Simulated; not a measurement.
All-electron atom: Rn in [Hg] 6p5 6f1 (not the ground configuration). All-electron calculation, Dirac Kohn-Sham, PBE, spin-unpolarised, spherical densities, finite nucleus; open shells are shared between the two j in proportion to 2j + 1; Fermi nuclear charge, rms radius 5.6915 fm. Program: a radial shooting solver on a logarithmic mesh with Libxc functionals.

Radial electron density D(r) = 4 pi r^2 rho(r):

```
   r/bohr * D(r) (the largest magnitude, 163, reaches the edge; | marks zero)
 0.004662 |                               *
 0.005649 |                                   *
 0.006845 |                                       *
 0.008228 |                                          *
  0.00997 |                                          *
  0.01208 |                                          *
  0.01452 |                                        *
  0.01759 |                                      *
  0.02132 |                                     *
  0.02562 |                                        *
  0.03105 |                                             *
  0.03762 |                                                   *
  0.04522 |                                                      *
  0.05479 |                                                    *
  0.06639 |                                              *
   0.0798 |                                           *
  0.09669 |                                             *
   0.1172 |                                                  *
   0.1408 |                                                  *
   0.1706 |                                          *
   0.2068 |                                *
   0.2485 |                              *
   0.3011 |                                   *
   0.3649 |                                  *
   0.4386 |                         *
   0.5314 |               *
   0.6439 |           *
    0.774 |         *
   0.9378 |       *
    1.136 |     *
    1.366 |   *
    1.655 | *
    2.005 | *
     2.41 |*
    2.921 |*
    3.539 *
    4.254 *
    5.154 *
    6.245 *
    7.507 *
    9.096 *
    11.02 *
    13.25 *
    16.05 *
    19.45 *
    23.38 *
    28.33 *
    34.32 *
    41.26 *
    49.99 *
```

D(r) has 6 maxima, at r = 0.00997, 0.0463, 0.129, 0.326, 11.0, 32.2 bohr, and minima at 0.0198, 0.0824, 0.231, 6.93 bohr, inside which lie 2.04, 11.02, 30.04, 85.02 electrons.

The run behind this took 0.49 s of wall time on one thread (processor not recorded).
